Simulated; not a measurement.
Reactions of CH7NOSi, SMILES `CO[SiH2]N`.

Gas-phase electronic energies from the program, PBE0-D4/def2-TZVP geometries. CCSD(T)/CBS is the MP2 limit (def2-TZVPP, def2-QZVPP) plus CCSD(T) − MP2 in def2-TZVPP, frozen cores. Small cases extrapolate CCSD(T) itself. DFT in def2-TZVPP. Open shells (•) are unrestricted, without spin–orbit coupling. For Ge outer-core shells are correlated without core-valence functions, so the limit isn't a true one: a few kJ/mol of doubt a bond, and 10 to 20 or more in all where bonds break to atoms. Scalar relativity is left out up to krypton. Each species was taken in one conformer, which may not be the lowest.

```tsv
reaction	ωB97M-V (kJ/mol)	HF/CBS(def2) (kJ/mol)
`CO[SiH2]N` → H₂ + `CO[Si]N`	138	163
`CO[SiH2]N` → CH₃OH + `N[SiH]`	260	270
`CO[SiH2]N` → `N[SiH3]` + `C=O`	219	198
`CO[SiH2]N` + `[CH3]`• → `CO[SiH2][NH]`• + CH₄	27	17
`CO[SiH2]N` → H• + `CO[SiH]N`•	422	336
`CO[SiH2]N` + `FBF` → `N[SiH2]B(F)F` + CH₃OH	143	159
`CO[SiH2]N` + `O[SiH](O)O` → `CO[SiH2]O[SiH](O)O` + NH₃	-65	-71
`CO[SiH2]N` + `[NH2][GeH3]` → `CO[SiH2][NH][GeH3]` + NH₃	-10	-8
`CO[SiH2]N` → `C[O]`• + `N[SiH2]`•	502	379
`CO[SiH2]N` + `[CH3]`• → `CO[SiH]N`• + CH₄	-49	-21
```

**Question.** Give the CCSD(T)/CBS values in the same order. (An estimate is asked.)

**Answer.** Computed: 145, 270, 221, 33, 422, 142, -68, -13, 514, -50 kJ/mol.

Largest T1 diagnostic: 0.019, for `C[O]`•.

Extrapolated directly: `CO[SiH2]N` → CH₃OH + `N[SiH]`; `CO[SiH2]N` → `N[SiH3]` + `C=O`.

Wall-clock times of runs on species here (2 to 15 atoms): PBE0-D4/def2-TZVPP single point (20 runs), 0.05 to 15 s each on 2 to 4 threads, plus one NVIDIA H100 GPU for 2 of the runs; PBE0-D4/def2-TZVP vibrational analysis (17 runs), 0.15 s to 4 min each on 2 to 4 threads. They ran on various AMD EPYC and Arm Neoverse processors (where recorded). Some hosts and some GPUs were shared with other jobs. The program was a development build.
